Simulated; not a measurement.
U LXXVI, 17 electrons, occupied as [Ne] 3s2 3p5. Calculated with a radial shooting solver on a logarithmic mesh with Libxc functionals: scalar-relativistic Kohn-Sham, r2SCAN, spin-polarised, spherical densities, finite nucleus; open shells are filled with parallel spins first (spin-orbit coupling, left out, can overturn this in heavy ions); meta-GGA in the generalised Kohn-Sham scheme; Fermi nuclear charge, rms radius 5.8571 fm.

Normalised radial functions P(r) = r R(r), r in bohr:

```
   r/bohr * 3p up, o 3p down, + 3d down (the largest magnitude, 2.93, reaches the edge; | marks zero, & curves that meet)
 0.000547                             &
0.0006788                             &
0.0008358                             &
 0.001037                             &
 0.001287                             &
 0.001598                             &
 0.001967                             +&
 0.002442                             +&
  0.00303                             +&
 0.003761                             + &
  0.00463                             + &
 0.005747                             +  &
 0.007132                             +   &
 0.008781                             +     &
   0.0109                             |+      &
  0.01353                             |+        &
  0.01679                             | +         &
  0.02067                             |  +           &
  0.02565                             |   +           &
  0.03184                             |      +         &
  0.03951                             |         +    &
  0.04865                             |         &   +
  0.06038                             | &                +
  0.07494                     &       |                      +
    0.093          &                  |                          +
   0.1145   &                         |                          +
   0.1421  &                          |                       +
   0.1764       &                     |                 +
   0.2172               &             |          +
   0.2695                      &      |    +
   0.3345                           & | +
   0.4151                             &
```

3p up: eigenvalue -10101.8 eV, 1 radial node at r = 0.0633 bohr, <r> = 0.141 bohr, 90 % of the charge inside 0.209 bohr. 3p down: eigenvalue -10084.8 eV, 1 radial node at r = 0.0633 bohr, <r> = 0.141 bohr, 90 % of the charge inside 0.209 bohr. 3d down (empty): eigenvalue -9343.1 eV, 0 radial nodes, <r> = 0.126 bohr, 90 % of the charge inside 0.191 bohr.

The calculation behind this needed 0.13 s of wall time on one thread (processor not recorded).
